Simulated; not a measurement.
Reactions of ClFH₄N₂Si, SMILES `N[Si](N)(F)Cl`.

Isolated molecules relaxed with PBE0-D4/def2-TZVP; ΔE leaves out vibrations. CCSD(T)/CBS adds triple-zeta CCSD(T) − MP2 to the extrapolated MP2 energy (def2 sets, frozen cores). This one scheme is used for every species, atoms too. Open shells (•) are unrestricted, without spin–orbit coupling. Spin–orbit coupling would lower the free atoms: a little for Cl. def2 core potentials past Kr. Bonds to Br, Sn are less sure, by a few kJ/mol each and by 10 to 20 or more in all where they break to atoms, as the def2 sets lack core-valence functions. Scalar relativity is left out up to krypton. Each species was taken in one conformer, which may not be the lowest.

Task: Order these by ΔE at CCSD(T)/CBS, lowest first. (Best estimate.)
A. `N[Si](N)(F)Cl` + H–F → `N[Si](N)(F)F` + HCl
B. `N[Si](N)(F)Cl` + `N#[C][Sn]([Cl])([Cl])[Cl]` → `N#C[Si](N)(N)Cl` + `[F][Sn]([Cl])([Cl])[Cl]`
C. `N[Si](N)(F)Cl` + `COB(C)S` → `CO[Si](N)(F)Cl` + `CB(N)S`
D. `N[Si](N)(F)Cl` + ethane → `CC[Si](N)(N)Cl` + H–F
E. `N[Si](N)(F)Cl` + `[NH2][Sn][Br]` → `N[Si](F)(Cl)Br` + `[NH2][Sn][NH2]`
F. `N[Si](N)(F)Cl` + `NBO` → `N[SiH](F)Cl` + `NB(N)O`
G. `N[Si](N)(F)Cl` + ethylene → `C=C[Si](N)(N)Cl` + H–F
H. `N[Si](N)(F)Cl` → Cl• + `N[Si](N)F`•

Result: A (-51.1 kJ/mol), C (-18.1 kJ/mol), F (+7.7 kJ/mol), B (+70.4 kJ/mol), E (+108.1 kJ/mol), G (+146.7 kJ/mol), D (+155.3 kJ/mol), H (+511.2 kJ/mol).

Largest T1 diagnostic: 0.016, for `[NH2][Sn][NH2]`.

Wall-clock times of runs on species here (2 to 15 atoms): PBE0-D4/def2-TZVP relaxation (21 runs), 0.65 s to 1.8 min each on 2 to 4 threads, plus one NVIDIA H100 GPU for 2 of the runs; PBE0-D4/def2-TZVP vibrational analysis (19 runs), 1.2 s to 6.4 min each on 2 to 4 threads. They ran on various AMD EPYC, Arm Neoverse and Intel Xeon processors (where recorded). Some hosts and some GPUs were shared, so the times are rough. The program was a development build.
